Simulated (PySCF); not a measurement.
(Me)3Hf-O-SiH3, C₃H₁₂HfOSi (singlet state).
Bonds: Hf1–C2, Hf1–C3, Hf1–C4, Hf1–O5, O5–Si6. Hydrogens: H7, H8, H9 on C2; H10, H11, H12 on C3; H13, H14, H15 on C4; H16, H17, H18 on Si6.

Theory: PBE0-D3(BJ)/def2-SVP geometry optimisation, gas phase, def2 core potentials past Kr (PySCF 2.14.0).

(1) List the bond lengths and angles at this level.

Answers

(1) 
```
                     bond  length (Å)
   Hf1–C2, Hf1–C3, Hf1–C4       2.218
                   Hf1–O5       1.946
   C2–H7 and 8 like bonds       1.106
                   O5–Si6       1.660
Si6–H16, Si6–H17, Si6–H18       1.494
```

Bonds in one row agree within 0.01 Å and their mean is given. A selection of angles:
```
      angle  degrees
  C2–Hf1–C3    107.6
  C2–Hf1–O5    110.6
  Hf1–C2–H7    112.7
  Hf1–C2–H8    112.5
  Hf1–C2–H9    110.2
   H7–C2–H8    107.0
 Hf1–C3–H10    114.9
 Hf1–O5–Si6    179.9
 O5–Si6–H16    109.9
H16–Si6–H17    109.0
```

Hf1 (hafnium bonded to 3 C and O) is tetrahedral (angles from 107.0° to 112.4°). Si6 (silicon bonded to O and 3 H) is tetrahedral (angles from 109.0° to 109.9°). All 3 C–Hf bonds measure 2.218 to 2.219 Å.

Point group: near Cs, missed by 0.34 Å at most; the miss may be what the optimiser left on a soft mode. PBE0-D3(BJ)/def2-SVP frequencies: not computed here.

The PBE0-D3(BJ)/def2-SVP geometry optimisation behind this (18 atoms in its input) took 5 min on one thread of Arm Neoverse V1, with a peak memory of 0.68 GiB. The host was shared, so the time is rough.
